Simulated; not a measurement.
Basis-set series for C2H3F2Ga (`C=[CH][Ga]([F])[F]`). Total charge 0; spin multiplicity 1. The structure was optimised at the PBE0-D4/def2-TZVP level. It is one conformer, not always the lowest.

| functional | basis | functions | energy (Eh) | HOMO (eV) | LUMO (eV) |
| --- | --- | --- | --- | --- | --- |
| PBE0-D4 | def2-TZVPP | 214 | -2202.20633 | -8.95 | -1.73 |
| PBE0-D4 | def2-QZVPP | 407 | -2202.26621 | -8.97 | -1.77 |
| ωB97M-V | def2-TZVPP | 214 | -2202.55782 | -11.20 | 0.23 |
| ωB97M-V | def2-QZVPP | 407 | -2202.61517 | -11.23 | 0.13 |

Question: Give the rows for def2-SVP. (An estimate is asked.)

Answer: The calculation gave: 
| functional | basis | functions | energy (Eh) | HOMO (eV) | LUMO (eV) |
| --- | --- | --- | --- | --- | --- |
| PBE0-D4 | def2-SVP | 103 | -2201.62110 | -8.89 | -1.60 |
| ωB97M-V | def2-SVP | 103 | -2201.96421 | -11.13 | 0.42 |

Positive LUMOs are unbound and depend on the basis. Scalar relativity is left out up to krypton.

All numbers were calculated with an electronic-structure code.

Wall times of runs on this molecule (8 atoms): PBE0-D4/def2-SVP single point, 0.6 s; B97M-V/def2-TZVPP single point, 2.7 s; wB97M-V/def2-TZVPP single point, 4.2 s; PBE0-D4/def2-TZVP vibrational analysis, 58 s. They ran on 4 threads of Intel Xeon 6975P-C. The hosts were shared, and the program was a development build.
